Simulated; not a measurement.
Input:

Input:
```yaml
crystal:
  periodic: [false, false, false]
  atoms:
    - {symbol: Al, position_ang: [-0.00000000, -0.00000000, -1.10003188]}
    - {symbol: O, position_ang: [-0.00000000, -0.00000000, -2.80814738]}
    - {symbol: Br, position_ang: [0.00000000, 0.00000000, 1.05044553]}
basis:
  gaussian:
    orbitals: def2-TZVPD
hamiltonian:
  xc: {name: BHLYP}
total_charge: 1
magnetization: {spin_polarized: true, initial_magnetization: 1}
output: {forces: true}
```

Problem. Predict the final energy.

Solution. -2891.51028 Eh (BHLYP/def2-TZVPD). The basis has 140 functions.
